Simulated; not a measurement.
H$_{8}$O$_{2}$Si$_{3}$ (`[SiH3]O[SiH2]O[SiH3]`). The species carries charge 0 and has multiplicity 1.

```xyz
13

Si   -0.502   -2.312   -0.533
O     0.669   -1.266   -0.069
Si    1.386    0.167   -0.354
O     0.326    1.389   -0.183
Si   -0.689    2.169    0.838
H    -0.190   -3.643    0.038
H    -0.552   -2.403   -2.016
H    -1.820   -1.849   -0.029
H     1.883    0.210   -1.748
H     2.481    0.311    0.632
H    -1.951    1.398    0.982
H    -0.057    2.323    2.174
H    -0.985    3.505    0.269
```

What are the harmonic wavenumbers in cm⁻¹ at PBE0-D4/def2-TZVP (finite differences of forces, unscaled)? (An estimate is asked.)

The calculation gave: 28, 38, 41, 42, 77, 98, 332, 581, 630, 689, 724, 726, 737, 752, 764, 911, 953, 955, 956, 957, 969, 991, 1000, 1126, 1133, 2222, 2223, 2228, 2232, 2244, 2244, 2248, 2251.

Is this a minimum?

Yes, all 33 modes are real.

Give the ideal-gas thermochemistry at 298.15 K and 1 bar (rigid rotor, harmonic oscillator; point group C2, symmetry number 2).

Zero-point energy 204.0 kJ/mol; H(298) − E = 231.4 kJ/mol; entropy 424.3 J/(mol·K), of which translation 169.0, rotation 113.7, vibration 141.7; G(298) − E = 104.9 kJ/mol. Modes under 100 cm⁻¹ are hindered rotations or soft bends, so the harmonic entropy is rough.

And at 400, 500, 600, 800 and 1000 K?


```json
{"T (K)": "400", "H − E (kJ/mol)": "246.6", "S (J/mol/K)": "468.0", "G − E (kJ/mol)": "59.4"}
{"T (K)": "500", "H − E (kJ/mol)": "264.1", "S (J/mol/K)": "507.1", "G − E (kJ/mol)": "10.6"}
{"T (K)": "600", "H − E (kJ/mol)": "283.8", "S (J/mol/K)": "542.9", "G − E (kJ/mol)": "-41.9"}
{"T (K)": "800", "H − E (kJ/mol)": "327.9", "S (J/mol/K)": "606.1", "G − E (kJ/mol)": "-157.0"}
{"T (K)": "1000", "H − E (kJ/mol)": "376.6", "S (J/mol/K)": "660.4", "G − E (kJ/mol)": "-283.8"}
```

Wall times of runs on this molecule (13 atoms): PBE0-D4/def2-TZVP relaxation, 77 s; PBE0-D4/def2-TZVP vibrational analysis, 4.2 min. They ran on 4 threads of Arm Neoverse V1. The hosts were shared, and the program was a development build.
